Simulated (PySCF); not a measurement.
Isomers of CH12OSSi5, one GFN2-xTB conformer each. Single-point energies are computed at PBE0/pcSseg-1 (PySCF, gas phase, no added dispersion term), electronic only.

Question: Rank them by PBE0/pcSseg-1 energy, lowest first (kcal/mol).
A. `[CH3:1][S:2][SiH2:3][Si:4]1([SiH3:5])[SiH2:6][O:7][SiH2:8]1` with C1–S2–Si3–Si4 178°, S2–Si3–Si4–Si5 7°
B. `[CH3:1][S:2][Si@H:3]1[SiH2:4][Si@@H:5]([O:6][SiH3:7])[SiH2:8]1` with C1–S2–Si3–Si4 -54°, Si4–Si5–O6–Si7 34°, S2–Si3–Si4–Si5 111°, Si3–Si4–Si5–O6 -107°, Si4–Si5–Si8–Si3 -5°, S2–Si3–Si8–Si5 -111°
C. `[CH3:1][S:2][Si@@H:3]1[SiH2:4][SiH2:5][SiH2:6][Si@@H:7]1[OH:8]` with C1–S2–Si3–Si4 -66°, Si6–Si7–O8–H -93°, S2–Si3–Si4–Si5 -92°, Si3–Si4–Si5–Si6 -13°, Si4–Si5–Si6–Si7 4°, Si5–Si6–Si7–O8 128°
D. `[CH3:1][O:2][Si@@H:3]1[SiH2:4][SiH2:5][SiH2:6][S:7][SiH2:8]1` with C1–O2–Si3–Si4 -56°, O2–Si3–Si4–Si5 -143°, Si3–Si4–Si5–Si6 28°, Si4–Si5–Si6–S7 -50°, Si5–Si6–S7–Si8 73°
E. `[CH3:1][S:2][Si@@H:3]1[SiH2:4][SiH2:5][SiH2:6][Si@H:7]1[OH:8]` with C1–S2–Si3–Si4 -68°, Si6–Si7–O8–H -68°, S2–Si3–Si4–Si5 -85°, Si3–Si4–Si5–Si6 -13°, Si4–Si5–Si6–Si7 -5°, Si5–Si6–Si7–O8 -79°

Answer: B (0.0), D (1.6), C (3.6), E (4.1), A (5.2).

Neighbours under 2.5 kcal/mol apart (CS[Si@H]1[SiH2][Si@@H](O[SiH3])[SiH2]1 and CO[Si@@H]1[SiH2][SiH2][SiH2]S[SiH2]1; CO[Si@@H]1[SiH2][SiH2][SiH2]S[SiH2]1 and CS[Si@@H]1[SiH2][SiH2][SiH2][Si@@H]1O; CS[Si@@H]1[SiH2][SiH2][SiH2][Si@@H]1O and CS[Si@@H]1[SiH2][SiH2][SiH2][Si@H]1O; CS[Si@@H]1[SiH2][SiH2][SiH2][Si@H]1O and CS[SiH2][Si]1([SiH3])[SiH2]O[SiH2]1) can change places with a better method, another conformer or zero-point energy. CS[Si@@H]1[SiH2][SiH2][SiH2][Si@@H]1O and CS[Si@@H]1[SiH2][SiH2][SiH2][Si@H]1O are stereoisomers, 0.5 kcal/mol apart in the conformers taken. GFN2-xTB itself gives, in the same order: 0.0, 5.1, 41.5, 39.0, 8.5. Both levels put the same isomer lowest; measured from each level's own lowest isomer, the values differ by up to 37.9 kcal/mol (CS[Si@@H]1[SiH2][SiH2][SiH2][Si@@H]1O: 41.5 against 3.6).

Question: Which frontier levels, dipoles and rotational constants go with these structures?

Answer: 
```
                                SMILES  HOMO (eV, PBE0/pcSseg-1)  LUMO (eV)  dipole (D)        A, B, C (MHz)
CS[Si@H]1[SiH2][Si@@H](O[SiH3])[SiH2]1                     -6.48      -2.09        1.65  908.3, 534.2, 452.6
  CO[Si@@H]1[SiH2][SiH2][SiH2]S[SiH2]1                     -6.87      -1.22        2.85  975.4, 553.4, 379.1
 CS[Si@@H]1[SiH2][SiH2][SiH2][Si@@H]1O                     -6.79      -1.84        1.88  860.3, 605.3, 414.6
  CS[Si@@H]1[SiH2][SiH2][SiH2][Si@H]1O                     -6.58      -1.58        1.27  891.7, 560.3, 456.2
   CS[SiH2][Si]1([SiH3])[SiH2]O[SiH2]1                     -6.80      -1.50        1.51   1124, 404.0, 354.4
```

Question: As an exercise, what shares would exp(−E/RT) give at 500 K from these electronic energies alone (no entropy, no degeneracies)?

Answer: RT = 0.994 kcal/mol: CS[Si@H]1[SiH2][Si@@H](O[SiH3])[SiH2]1 80.7 %, CO[Si@@H]1[SiH2][SiH2][SiH2]S[SiH2]1 15.4 %, CS[Si@@H]1[SiH2][SiH2][SiH2][Si@@H]1O 2.2 %, CS[Si@@H]1[SiH2][SiH2][SiH2][Si@H]1O 1.3 %, CS[SiH2][Si]1([SiH3])[SiH2]O[SiH2]1 0.4 %.

Timing: 5 timed runs behind this (PBE0/pcSseg-1 NMR shielding; inputs of 20 atoms) took 1.7 to 2.5 min of wall time each (median 2.1 min), on one thread of Arm Neoverse N1. The hosts were shared with other jobs, which can slow a run.
